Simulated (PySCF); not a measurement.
## How methods differ on the ionisation energy of Ra⁸⁴⁺

Ra⁸⁴⁺ [He] 2s2 (1S) → Ra⁸⁵⁺ [He] 2s1 (2S), as a difference of total energies. Computed with PySCF 2.14 in an even-tempered Gaussian basis (17 s from 73 bohr⁻², ratio 2.2; 8 p from 110 bohr⁻², ratio 2.4; 5 d from 330 bohr⁻², ratio 2.4; 5 f from 500 bohr⁻², ratio 2.4; 4 g from 750 bohr⁻², ratio 2.4), with no relativity, point nucleus. Correlated levels: nothing frozen; virtual orbitals above 40 to 60 times the deepest correlated orbital energy dropped. The calculations carry no spin-orbit coupling.

| method | ionisation energy (eV) |
| --- | --- |
| UHF | 25040.1 |
| LDA | 25030.9 |
| PBE | 25048.5 |
| PBE0 | 25046.7 |
| r2SCAN | 25036.1 |
| M06-2X | 25050.7 |
| PBEsol | 25039.6 |
| MP2 (all electrons) | 25055.1 |
| SCS-MP2 (all electrons) | 25058.0 |

How much does correlation contribute at MP2 (all electrons)?

25055.1 − (25040.1) = 15.0 eV, measured against UHF.

The gap to the reference is mostly relativistic.

For comparison: 29050 ± 200 eV (theoretical estimate listed by NIST; NIST Atomic Spectra Database, ionization energies).
